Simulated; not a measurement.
Ligand exchange through a proton shuttle

Start structure (BH7O4, closed shell), relaxed at PBE0-D4/def2-TZVP:

B1  (-0.400, 0.706, -1.043)
H2  (0.566, 1.401, -0.962)
O3  (-0.211, -0.634, -1.280)
O4  (-1.675, 1.179, -1.066)
H5  (0.536, -0.119, 1.531)
O6  (-0.101, 0.614, 1.607)
H7  (1.026, -1.389, -0.070)
O8  (1.463, -1.551, 0.783)
H9  (-1.051, -1.098, -1.368)
H10  (-1.725, 2.114, -0.863)
H11  (-0.833, 0.259, 2.115)
H12  (2.405, -1.482, 0.616)
(Å)

The step: BH₃O₂ ([OH][BH][OH]) + H₂O + H₂O → BH₃O₃ ([OH][B]([OH])[OH]) + H₂O + H₂; bonds formed: B1–O6, H2–H7, H5–O8; bonds broken: B1–H2, H5–O6, H7–O8. Program: an electronic-structure code. Basis: def2-TZVPP and def2-QZVPP. Cores are frozen in the correlated methods. Extrapolation: Hartree–Fock as exp(−7.88 √X), correlation as X^−2.97. Energies below are by CCSD(T) at an estimated basis limit (MP2 extrapolated from triple and quadruple zeta, plus CCSD(T) − MP2 in triple zeta).

Q: What are the electronic barrier and the energy of the step, from the start structure to the end structure? (An estimate is asked for; the value comes from the calculation.)

A: Computed: Barrier 31.41 kcal/mol; step energy -20.60 kcal/mol (downhill); reverse barrier, their difference, 52.01 kcal/mol. Barrier and step energy count from the start structure, the reverse barrier from the end structure.

The saddle point: One imaginary mode of 1214i cm⁻¹.
```csv
pair,start (Å),saddle (Å),end (Å)
B1–O6,2.67,1.51,1.38
H2–H7,2.97,1.05,0.75
H5–O8,1.86,1.11,0.97
B1–H2,1.19,1.40,5.79
H5–O6,0.97,1.32,1.97
H7–O8,0.97,1.18,2.58
```

Zero-point energy (harmonic, PBE0-D4): ZPE is 58.08 kcal/mol at the start and 54.98 kcal/mol at the saddle, so the barrier goes from 31.41 to 28.31 kcal/mol.

The T1 diagnostic stays at or below 0.012.

The step is the kind of ligand exchange by which a precursor binds to a hydroxyl group, or is hydrolysed, in atomic layer deposition of oxides.

Labels in which every atom is bracketed show which atoms are joined, not bond orders.

For scale, one of the runs: CCSD(T)/def2-TZVPP, 253 basis functions, launched by `dft run in.yaml --threads 8 --pin off --events-out ev --progress --plain --max-ram 19148MiB`. Hardware: 8 CPU threads of an AMD EPYC 7R13, shared host. Wall time 98 s; peak host memory 6.2 GiB.
